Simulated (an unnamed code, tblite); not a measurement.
Cost and result up the ladder for B(SiH3)3 (Si₃BH₉) (13 atoms). Total charge 0; singlet. Geometry: r2SCAN-D4/def2-SVP.

```xyz
13

B    -0.009   -0.004    0.004
Si    0.953   -0.399    1.723
H     0.697    0.547    2.854
H     2.428   -0.406    1.441
H     0.584   -1.782    2.175
Si   -1.161    1.634   -0.152
H    -2.111    1.706    1.007
H    -1.949    1.768   -1.417
H    -0.245    2.821   -0.047
Si    0.198   -1.240   -1.566
H     1.142   -2.386   -1.381
H     0.635   -0.458   -2.769
H    -1.161   -1.800   -1.873
```

The unnamed code on 2 threads of AMD EPYC 7R13 on a shared host; xTB runs through tblite on one thread. Times are rough, summed over both states, and most runs start from the orbitals of an earlier one. PBE0-D4/def2-TZVP serves as the yardstick here, not as an exact answer. The other state is a triplet.

The xTB rows come from tblite. HOMO above LUMO, or a gap near zero within one spin, warns that the state may not be the lowest or that an electron is smeared out.

xTB has no spin-polarisation term.

```csv
level,functions,vertical triplet (eV),difference from PBE0-D4/def2-TZVP (eV),remarks
PBE0-D4/def2-TZVP (with forces),196,2.45,0.00,–
PBE-D4/def2-TZVP,196,2.34,-0.11,gap within one spin near zero (triplet)
r2SCAN-D4/def2-TZVP,196,2.29,-0.17,–
GFN1-xTB,49,1.52,-0.93,–
GFN2-xTB,40,1.92,-0.53,–
```

Task: Estimate how long each takes.

Result: PBE-D4/def2-TZVP 12 s; PBE0-D4/def2-TZVP (with forces) 23 s; r2SCAN-D4/def2-TZVP 24 s. On shared hardware such times vary by a factor of up to 3.

Wall-clock times with 13 atoms in the input: PBE-D4/def2-TZVP single point in the unnamed code (2 runs), 2.4 to 10 s each on 2 threads; PBE0-D4/def2-TZVP single point in the unnamed code (2 runs), 5.5 to 17 s each on 2 threads; r2SCAN-D4/def2-TZVP single point in the unnamed code (2 runs), 4.2 to 20 s each on 2 threads. They ran on AMD EPYC 7R13. The machines were shared, and the unnamed code was a development build.
